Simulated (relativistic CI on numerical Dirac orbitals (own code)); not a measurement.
## One change at a time: Hs XCV

Base calculation: Dirac-Coulomb-Breit CI, KLI orbitals optimised for each configuration, QED by a radiative potential, unscaled Slater integrals.

Configuration list (outside the closed core [Ne]): 3s2.3p2, 3s2.3p.3d, 3s.3p3, 3s2.3d2, 3p4, 3s.3p2.3d, 3p2.3d2, 3s.3p.3d2, 3p3.3d, 3s2.3d.4s, 3s2.3p.4s, 3s2.3d.4p, 3s2.3p.4p, 3s.3p.3d.4s, 3p3.4s, 3s2.3p.4d, 3s.3p.3d.4p, 3s2.3p.4f, 3p3.4p, 3s.3p2.4s, 3p2.3d.4s, 3s.3p2.4p, 3p2.3d.4p, 3s2.4s2, 3s.3p2.4d, 3s.3p2.4f, 3s2.3p.5s, 3s2.4s.4p, 3s2.3p.5p, 3s2.3p.5d, 3s2.4p2, 3s2.3p.5f, 3s2.3p.5g, 3s.3p.4s2, 3s.3p.4s.4p, 3s2.3p.6s. Levels of other configurations are missing.

The lowest level and the first level of each name with at least 55 % of one term (blank where a level has no safe partner in the second run):

```
          Level  Base (eV)  Shift (eV)
   3s2.3p2 3P_0       0.00        0.00
   3s2.3p2 3P_1    2426.08        0.00
   3s2.3p2 1D_2    2438.75        0.00
3s2.3p.3d 3F°_2    2780.05       -0.88
   3s2.3p2 3P_2    4881.33        0.00
   3s2.3p2 1S_0    4914.53        0.00
   3s.3p3 3D°_3    5183.50       +0.15
   3s.3p3 3P°_0    5193.86       -0.07
3s2.3p.3d 3P°_0    5293.98       -0.62
 3s.3p2.3d 5D_0    5495.16       -0.64
3s2.3p.3d 3F°_4    5693.11       -0.89
3s2.3p.3d 3D°_3    5741.04       -0.89
3s2.3p.3d 1P°_1    5760.65       -0.89
 3s.3p2.3d 3G_5    5992.66       -0.66
```

At this charge energies of transitions that change n are usually good to better than 1 %, and those within a shell (Δn = 0) to a few per cent.

Problem. One thing was changed in a second run, which moved the levels as shown. Which?
A. Breit term removed
B. configuration mixing switched off
C. QED terms removed
D. only the first 3 configurations
E. one mean potential for all configurations

Solution. E. One mean potential for all configurations. One potential for all configurations removes the relaxation of the orbitals, which moves whole configurations and changes the integrals a little.

LS names give the leading component of a level, which can be under half, so a name can repeat, a term be missing and a line seem to break the LS rules.

Of two timed runs behind this, the shorter took 1.6 s of wall time and the longer 2 s, on one thread (processor not recorded).
